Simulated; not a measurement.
The gradient vanishes at this geometry of B(Me)3 (point group C1).

```xyz
13

B      0.0275     0.5753     0.1470
C      1.4751    -0.1776    -0.2241
H      1.3595    -1.1644    -0.6828
H      2.1977    -0.2052     0.5866
H      1.7693     0.5663    -0.9798
C     -0.3502    -0.6461     1.3184
H     -0.5469    -1.6133     0.8523
H     -1.2696    -0.1355     1.6266
H      0.3740    -0.7129     2.1232
C     -1.0480     0.8195    -0.9685
H     -1.9748     1.2433    -0.5672
H     -1.3249    -0.0928    -1.5225
H     -0.6887     1.5434    -1.7094
```
Charge 0, spin multiplicity 3.

Problem. A frequency calculation with r2SCAN/def2-TZVP, unrestricted follows. What does it show?

Solution. First-order saddle, 62i cm⁻¹. Vibrational wavenumbers (cm⁻¹): 62i, 160, 195, 205, 308, 321 (the lowest ones). The lowest imaginary mode moves mainly H7, H5, B1, H12, H9. Stepping along it and relaxing lowers the energy by 0.85 kcal/mol: it ends as a unit of C2H6B + CH3 held by a long B1···C2 bond of 2.10 Å, and the point group is then Cs (minimum). At this level the state lies 98.1 kcal/mol above the end found at multiplicity 1. At this point <S²> = 2.01. At the end point: Which piece holds the spin is not read from the run.
